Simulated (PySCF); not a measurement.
The dipole of `c1nncc(C2CC2)n1` from its density and from atomic charges.

Coordinates (GFN2-xTB, Å) and charges (e) from the PBE0/pcSseg-1 density (PySCF):

| atom | x | y | z | Mulliken | IAO | Hirshfeld | ESP-fitted |
| --- | --- | --- | --- | --- | --- | --- | --- |
| C1 | 2.321 | 0.753 | -0.264 | +0.2778 | +0.0976 | +0.0747 | +0.7734 |
| N2 | 3.084 | -0.298 | -0.051 | -0.2471 | -0.1888 | -0.1219 | -0.5046 |
| N3 | 2.510 | -1.437 | 0.238 | -0.2076 | -0.1223 | -0.0913 | -0.2008 |
| C4 | 1.200 | -1.502 | 0.307 | +0.1878 | -0.0677 | +0.0057 | +0.1062 |
| C5 | 0.397 | -0.368 | 0.075 | +0.1203 | +0.1536 | +0.0862 | +0.6866 |
| C6 | -1.062 | -0.415 | 0.143 | -0.2728 | -0.1613 | -0.0458 | -0.6182 |
| C7 | -1.858 | 0.457 | -0.803 | -0.1567 | -0.2728 | -0.0773 | -0.2386 |
| C8 | -1.804 | 0.807 | 0.638 | -0.1552 | -0.2730 | -0.0775 | -0.2285 |
| N9 | 0.996 | 0.783 | -0.216 | -0.4470 | -0.3004 | -0.1346 | -0.6542 |
| H10 | 2.824 | 1.682 | -0.499 | +0.1210 | +0.1731 | +0.0631 | -0.0477 |
| H11 | 0.779 | -2.467 | 0.550 | +0.0998 | +0.1670 | +0.0613 | +0.0260 |
| H12 | -1.466 | -1.388 | 0.392 | +0.1048 | +0.1524 | +0.0532 | +0.2629 |
| H13 | -2.768 | 0.043 | -1.210 | +0.1385 | +0.1563 | +0.0545 | +0.1756 |
| H14 | -1.292 | 1.065 | -1.491 | +0.1488 | +0.1647 | +0.0478 | +0.1458 |
| H15 | -2.675 | 0.644 | 1.253 | +0.1386 | +0.1563 | +0.0545 | +0.1705 |
| H16 | -1.196 | 1.650 | 0.927 | +0.1492 | +0.1651 | +0.0476 | +0.1453 |

Question: What dipole does each set of charges give (1 e·Å = 4.803 D), and what does the density give?

Answer: The full density gives (-3.94, 0.32, 0.08) D, 3.96 D in size; dipole vectors point from the negative to the positive end.

| scheme | μx | μy | μz | size (D) | share of the full size (%) | angle to the full dipole (°) |
| --- | --- | --- | --- | --- | --- | --- |
| Mulliken | -3.88 | 0.64 | 0.00 | 3.94 | 99 | 5 |
| IAO | -3.25 | 0.29 | 0.06 | 3.26 | 83 | 0 |
| Hirshfeld | -2.21 | 0.23 | 0.03 | 2.22 | 56 | 1 |
| ESP-fitted | -3.88 | 0.30 | 0.08 | 3.90 | 98 | 0 |

Question: Which set comes closest?

Answer: Length of the difference vector: ESP-fitted 0.06 D, Mulliken 0.33 D, IAO 0.69 D, Hirshfeld 1.74 D. Closest: ESP-fitted. The schemes that divide the density aren't constrained to reproduce the dipole.

Question: What is left for the Hirshfeld atoms' own dipoles?

Answer: The Hirshfeld atoms' densities add up to the full density, so μ = Σ q r + Σ (atomic dipoles). The atomic dipoles sum to (-3.94, 0.32, 0.08) − (-2.21, 0.23, 0.03) = (-1.73, 0.09, 0.05) D, 1.74 D in size.

Question: With the origin at the mean of the coordinates, (0.000, 0.001, -0.001) Å, which are the largest single terms, by size, of the Mulliken dipole along the direction of the full one?

Answer: N2 +3.68, C1 -3.01, N3 +2.61, N9 +2.01, H15 +1.83 D; all 16 atoms together +3.92 D. The single terms depend on the origin, their sum doesn't.

Question: Give the size of the full dipole in other units.

Answer: 3.96 D = 1.557 au = 0.824 e·Å = 13.20 × 10⁻³⁰ C·m.

One conformer (not necessarily the lowest) at the GFN2-xTB geometry, without solvent, vibrations or thermal averaging.

Shape of the structure used: `[cH:1]1[n:2][n:3][cH:4][c:5]([CH:6]2[CH2:7][CH2:8]2)[n:9]1`: C4–C5–C6–C7 -145°.

Run time: the PBE0/pcSseg-1 NMR shielding run behind this (16 atoms in its input) took 27 s of wall time on one thread of Arm Neoverse V1, with a peak memory of 0.83 GiB. The host was shared with other jobs.
